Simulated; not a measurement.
```yaml
crystal:
  periodic: [false, false, false]
  atoms:
    - {symbol: In, position_ang: [0.252169, 1.982422, -0.828553]}
    - {symbol: C, position_ang: [0.260438, 3.945704, -1.681411]}
    - {symbol: C, position_ang: [2.751767, 1.341079, -0.854720]}
    - {symbol: O, position_ang: [-0.318814, 0.258306, -1.804018]}
    - {symbol: In, position_ang: [-0.987193, -1.881194, -1.260529]}
    - {symbol: C, position_ang: [-2.929927, -1.893700, -2.166685]}
    - {symbol: C, position_ang: [0.897594, -2.895962, -1.218764]}
    - {symbol: O, position_ang: [-1.375484, -1.199328, 0.751952]}
    - {symbol: In, position_ang: [-0.175888, -0.411789, 2.362972]}
    - {symbol: C, position_ang: [-1.585626, 0.199333, 3.854853]}
    - {symbol: C, position_ang: [1.785488, -1.212967, 2.050789]}
    - {symbol: O, position_ang: [0.016891, 1.536468, 1.167322]}
    - {symbol: H, position_ang: [-0.781751, 4.285820, -1.758491]}
    - {symbol: H, position_ang: [0.831095, 4.618011, -1.028009]}
    - {symbol: H, position_ang: [0.719117, 3.902141, -2.677556]}
    - {symbol: H, position_ang: [2.721485, 0.729418, -1.760907]}
    - {symbol: H, position_ang: [3.220023, 2.327882, -0.907401]}
    - {symbol: H, position_ang: [2.695832, 0.836138, 0.114631]}
    - {symbol: H, position_ang: [-0.401277, 0.390944, -2.757514]}
    - {symbol: H, position_ang: [-3.534063, -1.060272, -1.780003]}
    - {symbol: H, position_ang: [-3.445505, -2.838497, -1.940952]}
    - {symbol: H, position_ang: [-2.855581, -1.800285, -3.259777]}
    - {symbol: H, position_ang: [1.723485, -2.176660, -1.315282]}
    - {symbol: H, position_ang: [0.964991, -3.618072, -2.044412]}
    - {symbol: H, position_ang: [1.008729, -3.438712, -0.269449]}
    - {symbol: H, position_ang: [-2.318559, -1.067646, 0.905446]}
    - {symbol: H, position_ang: [-2.499337, 0.583368, 3.378695]}
    - {symbol: H, position_ang: [-1.853342, -0.655495, 4.492473]}
    - {symbol: H, position_ang: [-1.162492, 0.984412, 4.497985]}
    - {symbol: H, position_ang: [1.884926, -2.183876, 2.556816]}
    - {symbol: H, position_ang: [2.546618, -0.535723, 2.465156]}
    - {symbol: H, position_ang: [1.974310, -1.367194, 0.979586]}
    - {symbol: H, position_ang: [-0.030152, 2.315917, 1.735757]}
basis:
  gaussian: {orbitals: def2-TZVP, initial_orbitals: start.molden}
total_charge: 1
magnetization: {spin_polarized: true, initial_magnetization: 1}
hamiltonian: {xc: pbe0, dispersion: d4}
scf: {omitted_lower_state_checks: [starts]}
output: {orbitals: {seedname: orbitals}}
```

The file start.molden holds the orbitals of an earlier run on this structure, at another level or in another basis.

```sh
$ dft run in.yaml --threads 4 --pin off --events-out ev --progress --plain --max-ram 6963MiB
```

Does this run fit into the memory that it is given?

No. It has 555 basis functions, and the program plans for 11 GiB where 7 GiB are given.

Cost: the PBE0-D4/def2-TZVP single point behind this (33 atoms in its input) lasted 23 s of wall time on 4 threads of Arm Neoverse V2. The host was shared, so the time is rough. The program was a development build.
